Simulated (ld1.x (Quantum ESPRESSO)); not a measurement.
hydrogen (H) TM: all-electron and pseudo phase curves

hydrogen (H), norm-conserving Troullier–Martins (Kleinman–Bylander form), made with ld1.x (Quantum ESPRESSO) 7.5 (PBE, fully relativistic). Core none, reference 1s1. Waves: 2p channel at 0.2 Ry: rc 1.65 bohr; 1s (bound): rc 1.50 bohr. Local part: the s channel. Core correction: none.

Open shells are filled in proportion to 2j + 1 (rel_dist='average').

The phase is arctan(r·u′/u) with u = r·R(r), unwrapped; energies in Ry, scanned from -2 to 5 Ry. A pole is an energy at which the radial function vanishes at the test radius. The pseudo phase is shifted by a multiple of π to meet the all-electron one at the reference energy, and phase errors are pseudo minus all-electron; the curves can meet again beyond the range given. Levels narrower than the energy grid can be missing from the lists of poles.

Task: For each channel, where are the poles, and over which energies does the pseudopotential scatter like the atom?

Result:

```csv
channel,radius (bohr),reference energy (Ry),"poles, all-electron","poles, pseudo",unbroken range about the reference energy with phases within 0.05 rad,phase error 1 Ry above the reference energy (rad)
s,1.81,-0.48,0.63,0.64,below 3.0,+0.004
p1/2,1.81,0.20,4.71,4.50,the whole range,-0.003
p3/2,1.81,0.20,4.71,4.50,the whole range,-0.003
```

Phases in the p1/2 channel:

| E (Ry) | all-electron | pseudo |
| --- | --- | --- |
| -2.00 | 1.218 | 1.217 |
| -1.76 | 1.201 | 1.200 |
| -1.52 | 1.181 | 1.181 |
| -1.28 | 1.159 | 1.159 |
| -1.04 | 1.133 | 1.132 |
| -0.80 | 1.102 | 1.101 |
| -0.56 | 1.064 | 1.064 |
| -0.32 | 1.019 | 1.019 |
| -0.08 | 0.962 | 0.962 |
| 0.16 | 0.888 | 0.888 |
| 0.40 | 0.792 | 0.792 |
| 0.64 | 0.663 | 0.663 |
| 0.88 | 0.486 | 0.485 |
| 1.12 | 0.247 | 0.245 |
| 1.36 | -0.051 | -0.056 |
| 1.60 | -0.371 | -0.379 |
| 1.84 | -0.655 | -0.665 |
| 2.08 | -0.877 | -0.888 |
| 2.32 | -1.040 | -1.052 |
| 2.56 | -1.161 | -1.172 |
| 2.80 | -1.251 | -1.263 |
| 3.04 | -1.321 | -1.333 |
| 3.28 | -1.377 | -1.390 |
| 3.52 | -1.422 | -1.436 |
| 3.76 | -1.461 | -1.476 |
| 4.00 | -1.494 | -1.510 |
| 4.24 | -1.522 | -1.540 |
| 4.48 | -1.548 | -1.568 |
| 4.72 | -1.572 | -1.594 |
| 4.96 | -1.594 | -1.619 |

The calculation behind this needed 0.36 s (wall time) on one thread (processor not recorded).
